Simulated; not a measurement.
`F[SiH2][SiH](F)S` → `F[SiH](F)S` + `[SiH2]` at 500 K and 1 bar (silylene formation by 1,1-elimination).

Gas-phase electronic energies from the program, PBE0-D4/def2-TZVP geometries. CCSD(T)/CBS adds triple-zeta CCSD(T) − MP2 to the extrapolated MP2 energy (def2 sets, frozen cores). This one scheme is used for every species. One conformer a species, not always the lowest.

```json
{"species": "`F[SiH2][SiH](F)S`", "CCSD(T)/CBS energy (Eh)": "-1178.07420", "H − E (kJ/mol)": "160.7", "S (J/(mol·K))": "441.9"}
{"species": "`F[SiH](F)S`", "CCSD(T)/CBS energy (Eh)": "-887.80771", "H − E (kJ/mol)": "99.2", "S (J/(mol·K))": "360.5"}
{"species": "`[SiH2]`", "CCSD(T)/CBS energy (Eh)": "-290.19011", "H − E (kJ/mol)": "48.0", "S (J/(mol·K))": "226.5"}
```

H − E and S are ideal-gas, rigid-rotor, harmonic terms from PBE0-D4/def2-TZVP, for one conformer and one mirror image of each species. 1 Eh = 2625.50 kJ/mol, R = 8.31446 J/(mol·K).

Task: By hand: ΔE, ΔH, ΔS and ΔG.

Result: ΔE = (-887.80771) + (-290.19011) − (-1178.07420) = 0.07638 Eh = 200.5 kJ/mol. Δ(H − E) = 99.2 + 48.0 − 160.7 = -13.5, so ΔH = 187.0 kJ/mol. ΔS = 360.5 + 226.5 − 441.9 = 145.1 J/(mol·K). ΔG = 187.0 − 500 × (145.1)/1000 = 114.5 kJ/mol.

Task: By hand: the equilibrium constant, and the temperature at which ΔG would vanish if ΔH and ΔS stayed fixed.

Result: log₁₀ K = −ΔG/(RT ln 10) = -12.0. ΔG = 0 at ΔH/ΔS = 1289 K.

The number of gas molecules changes by +1, which sets the sign of ΔS. A doubt of 5 kJ/mol in ΔE shifts log₁₀ K by 0.5 here. Other conformers and mirror images would add mixing entropy, several J/(mol·K) or more a flexible species. Modes under 60 cm⁻¹, often nearly free rotors, make the harmonic entropy too high. These are equilibria of isolated gas molecules and say nothing of rates. Largest T1 diagnostic: 0.014 (customary marks: 0.02 for closed shells, 0.045 for open ones).

Wall-clock times of runs on species here (3 to 9 atoms): PBE0-D4/def2-TZVP relaxation (3 runs), 1.3 to 38 s each; PBE0-D4/def2-TZVP vibrational analysis (3 runs), 0.9 s to 2.1 min each. They ran on 2 to 4 threads of Arm Neoverse V1 (where recorded). Some hosts were shared with other jobs. The program was a development build.
